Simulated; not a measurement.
C₂H₅AlClN (SMILES CC#N.[AlH2][Cl]), singlet, geometry from GFN2-xTB (such geometries of metal compounds can be far from the true shape), atoms displaced at random by about 0.08 Å a coordinate; B3LYP/STO-3G, gradient.

The program was given this input:
Input:
```yaml
crystal:
  periodic: [false, false, false]
  atoms:
    - {symbol: Al, position_ang: [0.93098345, -1.10172601, -0.05022671]}
    - {symbol: H, position_ang: [1.23636201, -1.25984867, 1.60595871]}
    - {symbol: H, position_ang: [2.14022550, -1.02979753, -0.91693387]}
    - {symbol: Cl, position_ang: [-0.85998475, -1.83548883, -0.81882354]}
    - {symbol: C, position_ang: [-0.60980109, 3.10660234, 1.01619472]}
    - {symbol: C, position_ang: [0.03202577, 2.07525685, 0.46681843]}
    - {symbol: N, position_ang: [0.53786697, 0.84157540, -0.16385689]}
    - {symbol: H, position_ang: [-1.77157798, 2.78411345, 0.99065979]}
    - {symbol: H, position_ang: [-0.55565823, 3.91305219, 0.23980291]}
    - {symbol: H, position_ang: [-0.40392961, 3.06479213, 1.99407127]}
basis:
  gaussian:
    orbitals: STO-3G
hamiltonian:
  xc: b3lyp
output: {forces: true}
```

Output, abridged:

```
Functional definition: B3LYP
467 factors; integrals over basis functions are off by at most 3.8e-5 eV
mean field evaluation 1: about -22494.8093 eV, gradient 4.5e1 eV
mean field evaluation 2: about -22446.8872 eV, gradient 1.2e2 eV
mean field evaluation 4: about -22499.5218 eV, gradient 2.5e1 eV
mean field evaluation 8: about -22501.1198 eV, gradient 5.3e-1 eV
mean field evaluation 16: about -22501.0142 eV, gradient 3.0e-4 eV
mean field -22501.01422982 eV, -826.8970212108 hartree, gradient 2.4e-5 eV, S^2 0.000000; 0 other end points of the search recorded, 0 dependent functions left out
the calculation of the forces begins
reference -22501.01444868 eV, -826.8970292535 hartree; 27, 27 occupied and 11, 11 virtual orbitals, 467 factors
Total energy: -22501.01444868 eV, -826.8970292535 hartree
Atom 0 at     0.930983    -1.101726    -0.050227 Å, force     1.708303     0.200419     3.196775 eV/Å
Atom 1 at     1.236362    -1.259849     1.605959 Å, force    -0.847588     0.227941    -2.837969 eV/Å
Atom 2 at     2.140226    -1.029798    -0.916934 Å, force     0.022199    -0.379582    -0.329222 eV/Å
Atom 3 at    -0.859985    -1.835489    -0.818824 Å, force    -0.585850    -0.283696    -0.200916 eV/Å
Atom 4 at    -0.609801     3.106602     1.016195 Å, force    -8.057786     3.320054    -3.885412 eV/Å
Atom 5 at     0.032026     2.075257     0.466818 Å, force     9.198326   -20.128432    -9.819843 eV/Å
Atom 6 at     0.537867     0.841575    -0.163857 Å, force    -5.360107    13.164602     6.534215 eV/Å
Atom 7 at    -1.771578     2.784113     0.990660 Å, force     2.210465     0.892057     0.038633 eV/Å
Atom 8 at    -0.555658     3.913052     0.239803 Å, force     0.210989     1.059994     1.689767 eV/Å
Atom 9 at    -0.403930     3.064792     1.994071 Å, force     1.501047     1.926644     5.613973 eV/Å
Dipole moment:    -0.117335     1.493608     0.495989 e Å
```
